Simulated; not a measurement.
Species: the bohrium ion Bh6+. Configuration: [Rn] 5f14 6d1. Calculated with a radial shooting solver on a logarithmic mesh with Libxc functionals: Dirac Kohn-Sham, exchange-only B88, spin-unpolarised, spherical densities, point nucleus; open shells fill j = l - 1/2 first.

Unscreened Slater integrals over Kohn-Sham orbitals (eV). Large and small components are both included. Empty in this configuration: 6d5/2.

integral          value
F0(6d3/2,6d3/2)  14.699
F2(6d3/2,6d3/2)  8.0560
F0(6d3/2,5f7/2)  17.850
F2(6d3/2,5f7/2)  6.0162
G3(6d3/2,5f7/2)  2.1989
G5(6d3/2,5f7/2)  1.7391
F0(6d3/2,6p3/2)  16.096
F2(6d3/2,6p3/2)  8.4822
G1(6d3/2,6p3/2)  10.247
G3(6d3/2,6p3/2)  6.4949
F0(6d3/2,5f5/2)  17.914
F2(6d3/2,5f5/2)  5.8877
G1(6d3/2,5f5/2)  2.3881
G3(6d3/2,5f5/2)  2.0654
F0(6d3/2,6d5/2)  14.389
F2(6d3/2,6d5/2)  7.8782
G2(6d3/2,6d5/2)  7.8474
G4(6d3/2,6d5/2)  5.3512
F0(5f7/2,5f7/2)  29.493
F2(5f7/2,5f7/2)  14.929
F4(5f7/2,5f7/2)  9.8891
F6(5f7/2,5f7/2)  7.3203
F0(5f7/2,6p3/2)  21.216
F2(5f7/2,6p3/2)  8.6191
G2(5f7/2,6p3/2)  4.3547
G4(5f7/2,6p3/2)  3.4327
F0(5f7/2,5f5/2)  29.850
F2(5f7/2,5f5/2)  15.103
F4(5f7/2,5f5/2)  10.006
G2(5f7/2,5f5/2)  15.065
G4(5f7/2,5f5/2)  9.9855
G6(5f7/2,5f5/2)  7.3938
F0(5f7/2,6d5/2)  17.218
F2(5f7/2,6d5/2)  5.5525
F4(5f7/2,6d5/2)  2.8686
G1(5f7/2,6d5/2)  2.1657
G3(5f7/2,6d5/2)  1.9008
G5(5f7/2,6d5/2)  1.5192
F0(6p3/2,6p3/2)  18.182
F2(6p3/2,6p3/2)  10.043
F0(6p3/2,5f5/2)  21.325
F2(6p3/2,5f5/2)  8.4884
G2(6p3/2,5f5/2)  4.0988
G4(6p3/2,5f5/2)  3.2626
F0(6p3/2,6d5/2)  15.655
F2(6p3/2,6d5/2)  8.0859
G1(6p3/2,6d5/2)  9.4032
G3(6p3/2,6d5/2)  5.9781
F0(5f5/2,5f5/2)  30.220
F2(5f5/2,5f5/2)  15.297
F4(5f5/2,5f5/2)  10.141
F0(5f5/2,6d5/2)  17.276
F2(5f5/2,6d5/2)  5.4294
F4(5f5/2,6d5/2)  2.7688
G1(5f5/2,6d5/2)  1.9928
G3(5f5/2,6d5/2)  1.7839
G5(5f5/2,6d5/2)  1.4349
F0(6d5/2,6d5/2)  14.105
F2(6d5/2,6d5/2)  7.7465
F4(6d5/2,6d5/2)  5.2825

Time and hardware: the calculation behind this took 0.25 s on one thread (processor not recorded).
